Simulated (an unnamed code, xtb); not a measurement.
**Isomers of C5H6BCl2F in order of energy**

7 gas-phase structures of C5H6BCl2F, from a drawn sample of its isomers (lower ones may exist). Each was relaxed with GFN2-xTB; where two conformers were screened, the lower at r2SCAN-D4/def2-SVP is listed:

A. `C=C[C@@]1(B(Cl)Cl)C[C@@H]1F`, a singlet
B. `C=C[C@H](/C=C/F)B(Cl)Cl`, a singlet
C. `C/C=C(F)/C=C\B(Cl)Cl`, a singlet
D. `F[C@@]12C[C@@H]1C[C@@H]2B(Cl)Cl`, a singlet
E. `F[C@]12C[C@H](C1)[C@@H]2B(Cl)Cl`, a singlet
F. `C=C(C)/C=C(/Cl)B(F)Cl`, a singlet
G. `F[C@@H]1[C@@H]2C[C@H](B(Cl)Cl)[C@H]12`, a singlet

Problem. Make a reasoned guess at their ranking by r2SCAN-D4/def2-SVP single-point energy.

Solution. Calculated order at r2SCAN-D4/def2-SVP: F (0.0), C (9.5), A (24.3), B (26.0), G (26.6), D (28.4), E (36.6) kcal/mol. Less than 1 kcal/mol parts B and G, so the order within that pair means little.

Energies above the lowest of each column, in kcal/mol; the last columns are at PBE-D3(BJ)/def2-SVP geometries and were run for some of them only (a dash: not run or not comparable):

```
structure  GFN2-xTB  HF/STO-3G  r2SCAN-D4/def2-SVP  PBE-D3(BJ)/def2-SVP  CCSD(T)/def2-SVP + ΔMP2/def2-TZVPP
        F       0.0        0.4                 0.0                  0.0                                 0.0
        C      10.0        9.3                 9.5                  9.8                                14.4
        A      14.1       18.1                24.3                 23.6                                27.2
        B      21.1       25.1                26.0                    –                                   –
        G       7.8        0.7                26.6                    –                                   –
        D       8.0        0.0                28.4                    –                                   –
        E      18.4        7.0                36.6                    –                                   –
```

CCSD(T)/def2-SVP + ΔMP2/def2-TZVPP puts F lowest of those it was run on; HF/STO-3G picks D. Flexible structures stand in one conformer each, not always the lowest. Frequencies (GFN2-xTB) were run for A, C, F alone. ΔMP2 is the change of the MP2 energy from the smaller to the larger basis.

Over these structures GFN2-xTB departs from r2SCAN-D4/def2-SVP by 7.6 kcal/mol on average once a common shift is removed. The r2SCAN-D4/def2-SVP energy: about 1.6 s on a shared host (unnamed code).

Hardware used for the timed runs behind this: 4 threads of Intel Xeon Platinum 8488C (Sapphire Rapids). The machines were shared with other jobs. The unnamed code was a development build.
